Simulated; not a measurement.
Geometry optimisation, DFT PBE, scalar-relativistic, plane waves, PAW.

Input file:

```yaml
crystal:
  lattice:
    - [7.67918, 0.0, 0.0]
    - [3.83959, 6.650365, 0.0]
    - [0.0, 0.0, 18.128765]
  atoms:
    - { symbol: H, position: [0.16666666, 0.16666666, 0.05516096] }
    - { symbol: H, position: [0.66666664, 0.16666666, 0.05516096] }
    - { symbol: H, position: [0.16666666, 0.66666663, 0.05516096] }
    - { symbol: H, position: [0.66666664, 0.66666663, 0.05516096] }
    - { symbol: Si, position: [0.16666666, 0.16666666, 0.13790239] }
    - { symbol: Si, position: [0.66666664, 0.16666666, 0.13790239] }
    - { symbol: Si, position: [0.16666666, 0.66666663, 0.13790239] }
    - { symbol: Si, position: [0.66666664, 0.66666663, 0.13790239] }
    - { symbol: Si, position: [-0.16666666, 0.33333332, 0.18113495] }
    - { symbol: Si, position: [0.33333332, 0.33333332, 0.18113495] }
    - { symbol: Si, position: [-0.16666666, 0.83333329, 0.18113495] }
    - { symbol: Si, position: [0.33333332, 0.83333329, 0.18113495] }
    - { symbol: Si, position: [-0.16666666, 0.33333332, 0.31083264] }
    - { symbol: Si, position: [0.33333332, 0.33333332, 0.31083264] }
    - { symbol: Si, position: [-0.16666666, 0.83333329, 0.31083264] }
    - { symbol: Si, position: [0.33333332, 0.83333329, 0.31083264] }
    - { symbol: Si, position: [0.0, 0.0, 0.35406521] }
    - { symbol: Si, position: [0.49999998, 0.0, 0.35406521] }
    - { symbol: Si, position: [0.0, 0.49999997, 0.35406521] }
    - { symbol: Si, position: [0.49999998, 0.49999997, 0.35406521] }
    - { symbol: F, position: [0.49999998, 0.0, 0.44839044] }
    - { symbol: F, position: [0.0, 0.49999997, 0.44839044] }
    - { symbol: F, position: [0.49999998, 0.49999997, 0.44839044] }
    - { symbol: C, position: [0.24999999, 0.49999997, 0.47928058] }
    - { symbol: F, position: [0.66666664, 0.33333332, 0.43129055] }
    - { symbol: F, position: [0.22068143, 0.68597972, 0.50131738] }
    - { symbol: F, position: [0.09333564, 0.47068644, 0.50131738] }
basis:
  ecutwfc: 420.0
kpoints:
  mp_grid: { grid: [2, 2, 1] }
hamiltonian:
  xc: pbe
  pseudopotentials: { kind: paw, paw: { folder: soft_1 } }
scf:
  occupations: { method: fermi_dirac, width: 0.02 }
  lower_state_search: "off"
relax:
  f_tol: 0.03
  max_steps: 60
  adjacent_minimum: "off"
  constraints: [{ sites: [0, 1, 2, 3, 4, 5, 6, 7] }]
```

Run as:

```bash
$ dft run input.yaml --threads 2 --pin off --max-ram 5120MiB --backend cpu --events-out ev --progress --plain --runs-dir out
```

Q: Where does it end, and by what steps?

A: The run converged. The force dipped under the threshold on the way, but the program's further checks kept it going. Limits of this set-up: thin slab, slab without dipole correction. After 49 steps the energy has fallen by 27.687 eV; C24 moved furthest, 3.07 Å. The start is strongly strained (largest force component 32 eV/Å), so its close contacts needn't be bonds. Parted: Si20–F25 (1.90 → 4.17 Å), F22–F27 (1.15 → 3.31 Å). Joined: Si17–F25 (2.92 → 1.63 Å).

```tsv
step	energy less start (eV)	largest force component (eV/Å)	accepted
0	0.0000	31.535	yes
2	-21.0115	6.264	yes
4	-24.5850	2.049	yes
6	-25.9689	1.530	yes
8	-26.7788	0.747	yes
10	-27.2256	0.493	yes
12	-27.4769	0.240	yes
14	-27.5710	0.201	yes
16	-27.6264	0.249	yes
18	-27.6553	0.199	yes
20	-27.6597	0.436	yes
22	-27.6659	0.046	yes
24	-27.6675	0.043	yes
26	-27.6690	0.048	yes
28	-27.6643	0.623	no
30	-27.6730	0.071	yes
32	-27.6787	0.125	yes
34	-27.6822	0.016	yes
36	-27.6799	0.299	no
38	-27.6832	0.058	yes
40	-27.6841	0.068	yes
42	-27.6800	0.660	no
44	-27.6856	0.218	no
46	-27.6863	0.070	yes
48	-27.6872	0.005	yes
49	-27.6872	0.006	yes
```

```xyz
27
Lattice="7.6792 0.0000 0.0000 3.8396 6.6504 0.0000 0.0000 0.0000 18.1288" Properties=species:S:1:pos:R:3
H 1.920 1.108 1.000
H 5.759 1.108 1.000
H 3.840 4.434 1.000
H 7.679 4.434 1.000
Si 1.920 1.108 2.500
Si 5.759 1.108 2.500
Si 3.840 4.434 2.500
Si 7.679 4.434 2.500
Si 0.000 2.217 3.265
Si 3.840 2.217 3.264
Si 1.920 5.542 3.264
Si 5.759 5.542 3.266
Si -0.001 2.216 5.626
Si 3.839 2.217 5.625
Si 1.919 5.542 5.625
Si 5.759 5.542 5.627
Si -0.001 -0.001 6.389
Si 3.839 0.001 6.389
Si 1.918 3.326 6.387
Si 5.759 3.324 6.389
F 3.841 0.003 8.015
F 1.918 3.327 8.013
F 5.758 3.322 8.014
C 3.449 3.304 11.730
F 7.676 -0.002 8.015
F 3.999 3.958 10.731
F 2.533 2.542 11.171
```

Whether the end is a true minimum wasn't checked by a vibrational analysis.

Run time: 6.5 min on 2 threads of Arm Neoverse V2, on a shared host, peak memory 1.3 GiB.
